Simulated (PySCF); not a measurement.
Stepwise substitution at one centre (Sn OCH3-C2H5). Gas-phase values, no solvent. One relaxed conformer stands for each flexible species; it need not be the lowest. Strings in code marks are SMILES.

The four lowest singlet excitations (Tamm–Dancoff). The numbers are results of B3LYP-D3(BJ)/def2-TZVP // PBE0-D4/def2-SVP in PySCF, not measurements. B3LYP has the VWN-RPA correlation part, as in Gaussian. Excitations are Tamm–Dancoff values on a coarser integration grid. The basis has no diffuse functions, so Rydberg states are missing or too high.

| state | energy (eV) | wavelength (nm) | oscillator strength |
|---|---|---|---|
| S1 | 6.34 | 196 | 0.048 |
| S2 | 6.34 | 196 | 0.047 |
| S3 | 6.36 | 195 | 0.041 |
| S4 | 6.66 | 186 | 0.000 |

Identify which member gives these states.
A) `C[CH2][Sn]([CH2]C)([CH2]C)[CH2]C`
B) `C[O][Sn]([O]C)([O]C)[O]C`
C) `C[CH2][Sn]([CH2]C)([O]C)[O]C`
D) `C[CH2][Sn]([O]C)([O]C)[O]C`

A, `C[CH2][Sn]([CH2]C)([CH2]C)[CH2]C`
